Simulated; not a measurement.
Input:

Input:
```yaml
crystal:
  periodic: [false, false, false]
  atoms:
    - {symbol: Ir, position_ang: [-0.00000000, -0.00000000, -0.01998718]}
    - {symbol: H, position_ang: [0.00000000, 0.00000000, 1.53901255]}
basis:
  gaussian:
    orbitals: def2-SVPD
magnetization: {spin_polarized: true, initial_magnetization: 2}
correlation: {method: ccsd_t, electrons: outside_noble_gas}
```

Question: What final total energy does it print?

Answer: -104.22255 Eh (CCSD(T)/def2-SVPD). The basis has 43 functions.

The spin state was set by rule; other spins were not relaxed.
